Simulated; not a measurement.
Os I, configuration [Xe] 4f14 5d5.5 6s2 6p0.5 (fractional occupations, a model configuration).

Calculated with a radial shooting solver on a logarithmic mesh with Libxc functionals: Dirac Kohn-Sham, B86b exchange with PBE correlation, spin-unpolarised, spherical densities, point nucleus; open shells are shared between the two j in proportion to 2j + 1.

Energy parts (Ry):
| part | energy |
|---|---|
| total | -34565.9161 |
| kinetic | 39250.9753 |
| electron-nucleus | -86611.2053 |
| Hartree | 13478.4037 |
| exchange-correlation | -684.0898 |

Orbitals (lengths in bohr, moments of r in powers of bohr):
| orbital | occ. | eigenvalue (Ry) | <r^4> |
|---|---|---|---|
| 1s1/2 | 2 | -5422.617 | 5.118e-07 |
| 2s1/2 | 2 | -943.8218 | 0.00007578 |
| 2p1/2 | 2 | -903.4921 | 0.00004543 |
| 2p3/2 | 4 | -790.9160 | 0.00006779 |
| 3s1/2 | 2 | -219.7535 | 0.002781 |
| 3p1/2 | 2 | -201.7459 | 0.002444 |
| 3p3/2 | 4 | -177.1951 | 0.003285 |
| 3d3/2 | 4 | -147.0958 | 0.002210 |
| 3d5/2 | 6 | -141.7793 | 0.002417 |
| 4s1/2 | 2 | -46.51004 | 0.06428 |
| 4p1/2 | 2 | -38.95746 | 0.06964 |
| 4p3/2 | 4 | -33.19231 | 0.09337 |
| 4d3/2 | 4 | -20.81723 | 0.1166 |
| 4d5/2 | 6 | -19.74965 | 0.1278 |
| 4f5/2 | 6 | -4.09223 | 0.3117 |
| 4f7/2 | 8 | -3.88603 | 0.3327 |
| 5s1/2 | 2 | -6.87687 | 1.889 |
| 5p1/2 | 2 | -4.54742 | 2.829 |
| 5p3/2 | 4 | -3.64426 | 4.048 |
| 5d3/2 | 2.2 | -0.63505 | 24.88 |
| 5d5/2 | 3.3 | -0.55436 | 30.23 |
| 6s1/2 | 2 | -0.52742 | 147.9 |
| 6p1/2 | 0.166667 | -0.17423 | 643.8 |
| 6p3/2 | 0.333333 | -0.12577 | 1134 |

The highest occupied level is 6p3/2 at -1.711 eV. Summed over all electrons, <r^2> = 73.33 bohr^2, which gives a Langevin (diamagnetic) susceptibility term of -58.1 x 10^-6 cm^3/mol.

The calculation behind this took 0.15 s on one thread (processor not recorded).
